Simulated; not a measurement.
Values are calculated unless marked as measured or tabulated.
Task: The table gives one normalised radial function P(r) = r R(r) (large component) of Po34+ in [Kr] 4d10 4f4 (r in bohr). Level of theory: Dirac Kohn-Sham, PBE, spin-unpolarised, spherical densities, point nucleus; open shells are shared between the two j in proportion to 2j + 1 (a radial shooting solver on a logarithmic mesh with Libxc functionals).

| r | P |
|---|---|
| 0.000973 | 0.0000 |
| 0.001395 | 0.0000 |
| 0.001999 | 0.0000 |
| 0.002888 | 0.0000 |
| 0.00414 | 0.0000 |
| 0.005981 | 0.0000 |
| 0.008573 | 0.0001 |
| 0.01239 | 0.0005 |
| 0.01775 | 0.0019 |
| 0.02545 | 0.0068 |
| 0.03677 | 0.0236 |
| 0.0527 | 0.0732 |
| 0.07614 | 0.2086 |
| 0.1091 | 0.5021 |
| 0.1577 | 1.0132 |
| 0.226 | 1.5691 |
| 0.324 | 1.7681 |
| 0.4681 | 1.2942 |
| 0.6709 | 0.5344 |
| 0.9694 | 0.0919 |

Which n and l does it have? It may be an empty orbital.

Result: n = 4, l = 3: the number of nodes gives n - l - 1 = 0, the rise at small r points to l (this Dirac orbital starts as r^gamma with gamma = sqrt((l + 1)^2 - (Z/c)^2) = 3.95; the j = 7/2 orbital of l + 1 starts with the same power, but with a smaller coefficient, and then steepens), and the extent must fit the shell. The curve is that of 4f7/2; the two j differ most near the nucleus, where j = l - 1/2 has the larger amplitude, and in heavy atoms j = l - 1/2 is also the more compact. 4f7/2: eigenvalue -1321.8 eV, 0 radial nodes, <r> = 0.359 bohr, 90 % of the charge inside 0.541 bohr.

Timing: the run behind this needed 0.18 s of wall time on one thread (processor not recorded).
